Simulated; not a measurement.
Reactions of C₂H₈GeO₃ (`C[O][Ge]([CH3])([OH])[OH]`).

Calculated with an electronic-structure code (gas phase, PBE0-D4/def2-TZVP geometries, no zero-point term in ΔE). CCSD(T)/CBS is the MP2 limit (def2-TZVPP, def2-QZVPP) plus CCSD(T) − MP2 in def2-TZVPP, frozen cores. This one scheme is used for every species, atoms too. Functionals use def2-TZVPP. Open shells (•) are unrestricted, without spin–orbit coupling. Spin–orbit coupling would lower the free atoms: a little for C, O; clearly for Ge. For Ge outer-core shells are correlated without core-valence functions, so the limit isn't a true one: a few kJ/mol of doubt a bond, and 10 to 20 or more in all where bonds break to atoms. Scalar relativity is left out up to krypton. One conformer a species, not always the lowest.

```csv
reaction,CCSD(T)/CBS(def2) (kcal/mol)
`C[O][Ge]([CH3])([OH])[OH]` + GeH₄ → `[CH3][Ge]([OH])([OH])[GeH3]` + CH₃OH,7.1
`C[O][Ge]([CH3])([OH])[OH]` + H₂ → `C[O][GeH]([OH])[OH]` + CH₄,-4.4
`C[O][Ge]([CH3])([OH])[OH]` → 2 C• + Ge• + 8 H• + 3 O•,?
`C[O][Ge]([CH3])([OH])[OH]` + `C=C(N)[SiH3]` → `[CH3][Ge]([OH])([OH])[SiH3]` + `C=C(N)OC`,?
`C[O][Ge]([CH3])([OH])[OH]` → CH₃OH + `C[O][Ge][OH]`,44.4
`C[O][Ge]([CH3])([OH])[OH]` + `C=CCCC` → `C[O][GeH]([OH])[OH]` + `C/C=C/CCC`,9.5
`C[O][Ge]([CH3])([OH])[OH]` → `C[O][GeH]([OH])[O]C`,25.3
`C[O][Ge]([CH3])([OH])[OH]` + `C[SiH](C)[GeH3]` → `[CH3][Ge]([OH])([OH])[GeH3]` + `CO[SiH](C)C`,?
`C[O][Ge]([CH3])([OH])[OH]` → dimethyl ether + `[OH][Ge][OH]`,42.3
`C[O][Ge]([CH3])([OH])[OH]` + HCl → `[CH3][Ge]([OH])([OH])[Cl]` + CH₃OH,-9.0
```

**Question.** Fill in the missing values. (An estimate is asked.)

**Answer.** The calculation gave: `C[O][Ge]([CH3])([OH])[OH]` → 2 C• + Ge• + 8 H• + 3 O•: +1269.5 kcal/mol; `C[O][Ge]([CH3])([OH])[OH]` + `C=C(N)[SiH3]` → `[CH3][Ge]([OH])([OH])[SiH3]` + `C=C(N)OC`: +16.2 kcal/mol; `C[O][Ge]([CH3])([OH])[OH]` + `C[SiH](C)[GeH3]` → `[CH3][Ge]([OH])([OH])[GeH3]` + `CO[SiH](C)C`: -13.0 kcal/mol.

Largest T1 diagnostic: 0.015, for `C[O][Ge][OH]`.

Wall times of runs on species here (2 to 18 atoms): PBE0-D4/def2-TZVPP single point (20 runs), 0.05 to 15 s each on 2 to 4 threads, plus one NVIDIA H100 GPU for 6 of the runs; PBE0-D4/def2-TZVP vibrational analysis (12 runs), 0.15 s to 3.8 min each on 2 to 4 threads. They ran on various AMD EPYC and Arm Neoverse processors (where recorded). Some hosts and some GPUs were shared with other jobs. The program was a development build.
